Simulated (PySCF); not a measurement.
**Po (polonium, neutral) across methods**

[Xe] 4f14 5d10 6s2 6p4, high-spin 3P determinant. Calculation: PySCF 2.14, in aug-cc-pwCVTZ-PP with ECP60MDF; a scalar-relativistic core potential.

| method | E (hartree) | mean ε 6s β (eV) | mean ε 6p α (eV) | mean ε 6p β (eV) | Σ⟨r²⟩ (bohr²) | ⟨S²⟩ |
| --- | --- | --- | --- | --- | --- | --- |
| TPSS | -237.7163 | -16.091 | -6.205 | -5.051 | 69.24 | 2.004 |
| PBE | -237.8132 | -16.129 | -6.141 | -4.999 | 69.46 | 2.003 |
| LDA | -237.4881 | -16.553 | -6.247 | -5.169 | 69.37 | 2.002 |
| PW91 | -237.9041 | -16.206 | -6.186 | -5.052 | 69.44 | 2.003 |
| UHF | -236.72677 | -19.954 | -9.797 | -7.977 | 69.60 | 2.012 |
| BHandHLYP | -237.6886 | -18.567 | -8.058 | -6.816 | 69.21 | 2.004 |
| r2SCAN | -237.9023 | -16.259 | -6.517 | -5.196 | 68.91 | 2.007 |
| PBE0 | -237.7976 | -17.372 | -7.223 | -5.949 | 69.03 | 2.004 |
| M06-L | -237.9111 | -16.126 | -5.932 | -4.965 | 69.80 | 2.002 |

Energies and moments cover only the electrons outside the core potential. Spin-orbit coupling is strong in this species (close to jj coupling), so the high-spin LS determinant is a model state, not a physical level.
